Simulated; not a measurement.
Computed with an electronic-structure code on PBE0-D4/def2-TZVP structures; ΔE is electronic, products minus reactants. CCSD(T)/CBS adds triple-zeta CCSD(T) − MP2 to the extrapolated MP2 energy (def2 sets, frozen cores). Functionals use def2-TZVPP. B3LYP here is the variant with VWN-RPA as its local correlation; programs differ in this. Each species was taken in one conformer, which may not be the lowest.

`C[SiH2]OCO` + `BOB[SiH3]` → `C[SiH2]OB[SiH3]` + `BOCO`  (redistribution)

`C[SiH2]OCO`:

Z-matrix (Å, degrees):
```
C
Si 1 1.857
H 1 1.092 2 111.0
H 1 1.093 2 110.4 3 -120.2
H 1 1.092 2 110.7 3 120.3
O 2 1.659 1 106.8 3 -61.4
H 2 1.488 1 110.1 3 177.9
H 2 1.491 1 111.7 3 57.4
C 6 1.396 2 122.7 1 160.5
O 9 1.394 6 112.8 2 58.7
H 9 1.095 6 110.8 2 -59.2
H 9 1.096 6 106.5 2 -178.4
H 10 0.962 9 108.3 6 64.7
```

`BOB[SiH3]`:

```xyz
10

B     1.355   -1.514   -1.153
O     0.518   -0.965   -0.221
B     0.049    0.320   -0.256
Si   -1.189    1.001    1.199
H     1.723   -0.851   -2.081
H     1.685   -2.652   -0.991
H     0.395    1.025   -1.169
H    -0.569    2.190    1.851
H    -1.501   -0.010    2.244
H    -2.466    1.456    0.577
```

`C[SiH2]OB[SiH3]`:

```xyz
14

C     0.249   -0.909    2.292
Si    0.527    0.759    1.524
O     0.180    0.774   -0.107
B    -0.248   -0.151   -0.984
Si   -0.542    0.330   -2.935
H     0.883   -1.672    1.836
H    -0.792   -1.226    2.195
H     0.490   -0.860    3.357
H     1.946    1.176    1.650
H    -0.347    1.786    2.143
H    -0.458   -1.278   -0.598
H    -0.239    1.752   -3.256
H     0.309   -0.537   -3.802
H    -1.959    0.056   -3.314
```

`BOCO`:

Z-matrix (Å, degrees):
```
C
O 1 1.416
O 1 1.382 2 111.0
H 1 1.096 2 106.2 3 -122.2
H 1 1.093 2 110.1 3 118.1
B 2 1.344 1 121.5 3 -104.2
H 3 0.962 1 108.8 2 -65.4
H 6 1.202 2 120.0 1 -2.9
H 6 1.196 2 117.0 1 177.8
```

| level | ΔE (kcal/mol) | difference from CCSD(T)/CBS |
| --- | --- | --- |
| PBE-D4 | -9.1 | -1.7 |
| r2SCAN-D4 | -8.2 | -0.8 |
| B3LYP-D4 | -8.1 | -0.7 |
| ωB97M-V | -7.5 | -0.1 |
| B2PLYP | -7.7 | -0.3 |
| PBE | -8.9 | -1.5 |
| r2SCAN | -8.1 | -0.7 |
| HF/def2-TZVPP | -5.2 | 2.2 |
| MP2/def2-TZVPP | -7.3 | 0.1 |
| CCSD/def2-TZVPP | -7.2 | 0.2 |
| CCSD(T)/def2-TZVPP | -7.6 | -0.2 |
| HF/def2-QZVPP | -5.3 | 2.1 |
| MP2/def2-QZVPP | -7.2 | 0.2 |
| HF/CBS(def2) | -5.3 | 2.1 |
| MP2/CBS(def2) | -7.1 | 0.3 |
| CCSD/CBS(def2) | -6.9 | 0.5 |
| CCSD(T)/CBS | -7.4 | 0 |

Largest T1 diagnostic among the species: 0.013.

In def2-TZVPP, CCSD(T) changes the Hartree–Fock value by −2.4 kcal/mol (the triples alone add −0.4 kcal/mol) and MP2 changes it by −2.1 kcal/mol. From PBE to PBE0 (25 % exact exchange), in def2-TZVPP and without D4, ΔE moves by +1.0 kcal/mol.

CCSD(T)/CBS has its own doubt, a few kJ/mol and more with outer-core shells, so smaller differences from it don't rank the levels.

Wall times of runs on species here (9 to 14 atoms): PBE-D4/def2-TZVPP single point (4 runs), 2.4 to 2.9 s each; B3LYP-D4/def2-TZVPP single point (4 runs), 3.7 to 5.5 s each; B97M-V/def2-TZVPP single point (3 runs), 8.5 to 11 s each; wB97M-V/def2-TZVPP single point (4 runs), 10 to 13 s each; PBE0-D4/def2-TZVP relaxation (4 runs), 21 to 62 s each; CCSD(T)/def2-TZVPP single point (4 runs), 61 s to 10 min each. They ran on 2 to 4 threads of various Arm Neoverse and Intel Xeon processors. The hosts were shared with other jobs. The program was a development build.
